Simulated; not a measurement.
Question: All-electron atom: At I in [Hg] 6p5. Calculated with a radial shooting solver on a logarithmic mesh with Libxc functionals: non-relativistic Kohn-Sham, LB94 model potential, spin-polarised, spherical densities, point nucleus; open shells are filled with parallel spins first (spin-orbit coupling, left out, can overturn this in heavy ions); relativity is left out, which matters for an element this heavy. Some entries of the table are withheld. Estimate them.

orbital  occ.  eigenvalue (eV)  <r> (bohr)  <r^2> (bohr^2)
1s down     1        -85374.44     0.01779       0.0004226
1s up       1        -85374.44     0.01779       0.0004226
2s up       1        -14536.05     0.07466        0.006529
2s down     1        -14536.04     0.07466        0.006529
2p up       3        -14027.02     0.06300        0.004802
2p down     3        -14027.00     0.06300        0.004802
3s up       1        -3539.259      0.1871         0.03985
3s down     1        -3539.248      0.1871         0.03985
3p up       3        -3292.815      0.1778         0.03650
3p down     3        -3292.803      0.1778         0.03650
3d up       5        -2830.967      0.1546         0.02786
3d down     5        -2830.956      0.1546         0.02786
4s up       1        -825.3944      0.4070          0.1862
4s down     1        -825.3830      0.4070          0.1862
4p up       3        -715.2257      0.4084          0.1888
4p down     3        -715.2150      0.4084          0.1888
4d up       5        -510.8129      0.4092          0.1925
4d down     5        -510.8041      0.4092          0.1925
4f up       7        -231.5595      0.4081          0.1966
4f down     7        -231.5507      0.4081          0.1966
5s up       1        -155.1679      0.8787          0.8636
5s down     1        -155.1385      0.8789          0.8642
5p up       3        -116.2464      0.9322             (1)
5p down     3        -116.2356      0.9327             (2)
5d down     5              (3)         (4)           1.383
5d up       5              (5)         (6)           1.381
6s down     1         -19.7084       2.151           5.226
6s up       1         -19.6784       2.165           5.294
6p up       3         -11.0802       2.646           8.014
6p down     2         -10.9844       2.625           7.894

Answer: 
(1) 5p up <r^2> (bohr^2): 0.9768
(2) 5p down <r^2> (bohr^2): 0.9779
(3) 5d down eigenvalue (eV): -51.2575
(4) 5d down <r> (bohr): 1.100
(5) 5d up eigenvalue (eV): -51.2046
(6) 5d up <r> (bohr): 1.099

Timing: the calculation behind this took 2.3 s (wall time) on one thread (processor not recorded).
